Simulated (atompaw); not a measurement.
# LDA (PW92) PAW (atompaw) dataset for arsenic (As), scalar-relativistic all-electron reference.

arsenic, PAW, made with atompaw 4.2.0.5 (LDA (PW92), scalar-relativistic). Core [Ar] 3d10, reference 4s1 4p4. Waves: 4s (bound); 4s channel at 0.3 Ry; 4p (bound); 4p channel at 4.15 Ry; 4d channel at 0.25 Ry. Local part: ultrasoft scheme with l = 3 at -0.5 Ry, radius 1.35 bohr. Core correction: smooth core density matched at 1.66 bohr. Augmentation charge: sinc compensation charge, radius 1.75 bohr; PAW radius 1.85 bohr; waves and projectors: bloechl.

All-electron outer shells of the reference configuration (LDA (PW92), scalar-relativistic, ld1.x):

```
shell  level (eV)  outermost node (bohr)  outermost maximum (bohr)
   3p     -135.09                   0.22                      0.52
   3d      -42.53                      –                      0.47
   4s      -15.58                   0.73                      1.59
   4p       -5.97                   0.78                      1.95
```

(1) Estimate the cutoffs (Ry, on a coarse ladder) from which the occupation-weighted sum of valence levels, in a spherical-Bessel basis at the reference potential, stays within 10 and 1 mRy of its value at 400 Ry.

(2) What does a ghost test show?

(3) Is the overlap operator S = 1 + Σ q|β⟩⟨β| positive definite (Bessel basis up to 400 Ry)?

(4) Which valence shell sets the plane-wave cutoff?

Results:

(1) 10 Ry and 35 Ry.

(2) Ghost state, extra bound levels that the all-electron valence spectrum of the same l lacks: s at -23.9 eV. A true bound ghost makes a file unfit for plane-wave use.

(3) Barely: its lowest eigenvalue is 0.003 (s channel).

(4) 4p: its level needs 18 Ry to come within 1 mRy, against 12 Ry for 4s.

The atompaw run behind this took 14 s (wall time) on one thread (processor not recorded).
